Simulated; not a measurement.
The numbers below are computed, except where a source is named.
Si I, configuration [Ne] 3p2 3d2 (not the ground configuration).

Code: a radial shooting solver on a logarithmic mesh with Libxc functionals. Model: scalar-relativistic Kohn-Sham, LDA (Slater exchange, Perdew-Zunger correlation), spin-polarised, spherical densities, finite nucleus; open shells are filled with parallel spins first; Fermi nuclear charge, rms radius 3.1224 fm.

Energy parts (eV):
| part | energy |
|---|---|
| total | -7832.891 |
| kinetic | 7845.751 |
| electron-nucleus | -18627.253 |
| Hartree | 3476.322 |
| exchange-correlation | -527.712 |

Orbitals (lengths in bohr, moments of r in powers of bohr):
| orbital | occ. | eigenvalue (eV) | <1/r> |
|---|---|---|---|
| 1s up | 1 | -1788.897 | 13.60 |
| 1s down | 1 | -1788.672 | 13.60 |
| 2s up | 1 | -148.3496 | 2.575 |
| 2s down | 1 | -148.0054 | 2.578 |
| 2p up | 3 | -105.2784 | 2.465 |
| 2p down | 3 | -104.8595 | 2.469 |
| 3p up | 2 | -9.8165 | 0.5748 |
| 3p down | 0 | -5.9803 | 0.5572 |
| 3d up | 2 | -1.2688 | 0.3013 |

The highest occupied level is 3d up at -1.269 eV. The configuration is held as typed, so some empty levels lie below it. The electron density at the nucleus is 1886 e/bohr^3 (large components only).

The run behind this took 0.14 s on one thread (processor not recorded).
